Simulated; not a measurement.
Results of a calculation; reference values are marked as such.
Q: All-electron atom: Fl in [Rn] 5f13 6d10 7s1.5 7p3.5 (fractional occupations, a model configuration). Code: a radial shooting solver on a logarithmic mesh with Libxc functionals. Model: Dirac Kohn-Sham, BLYP, spin-unpolarised, spherical densities, finite nucleus; open shells fill j = l - 1/2 first; Fermi nuclear charge, rms radius 6.1 fm (estimated from 0.836 A^(1/3) + 0.57 fm).

Spin-orbit splittings of the eigenvalues, e(l+1/2) - e(l-1/2), with zeta = 2 splitting/(2l+1) and mean radii in bohr:

shell  occ.  splitting (eV)  zeta (eV)  <r> j=l-1/2  <r> j=l+1/2
2p        6           12020       8010      0.02992      0.04369
3p        6            2914       1942      0.09523       0.1198
3d       10           485.9      194.4       0.1020       0.1085
4p        6           835.0      556.7       0.2170       0.2615
4d       10               ?          ?       0.2527       0.2643
4f       14           39.10      11.17       0.2433       0.2488
5p        6           242.9      161.9       0.4432       0.5292
5d       10           34.10      13.64       0.5566       0.5816
5f       13           7.540      2.154       0.6598       0.6749
6p        6           54.51      36.34       0.9300        1.148
6d       10           4.790      1.916        1.432        1.533
7p      3.5           4.837      3.225        2.562        3.710

Estimate the 4d splitting.

A: 132.1 eV (zeta = 52.84 eV).

The calculation behind this needed 0.27 s of wall time on one thread (processor not recorded).
